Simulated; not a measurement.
Question: All-electron calculation, scalar-relativistic Kohn-Sham, LB94 model potential, spin-polarised, spherical densities, finite nucleus; Fermi nuclear charge, rms radius of each element as measured or else 0.836 A^(1/3) + 0.57 fm. Program: a radial shooting solver on a logarithmic mesh with Libxc functionals. Response by self-consistent Sternheimer equations with the Hartree and adiabatic LDA kernel, the relativistic mass of each level held fixed and spin-orbit coupling left out. For heavy and open-shell atoms this level of theory can miss by tens of per cent. Estimate the static dipole polarisabilities of Fr7+ ([Hg]) and Rn6+ ([Hg]) and the C6 coefficients of the three pairs.

Answer: alpha = 3.624 and 4.381 bohr^3; C6 = 15.28 (Fr7+-Fr7+), 17.46 (Fr7+-Rn6+), 20.00 (Rn6+-Rn6+) hartree bohr^6.

Cost: two timed runs behind this took 3.5 s of wall time each, on one thread (processor not recorded).
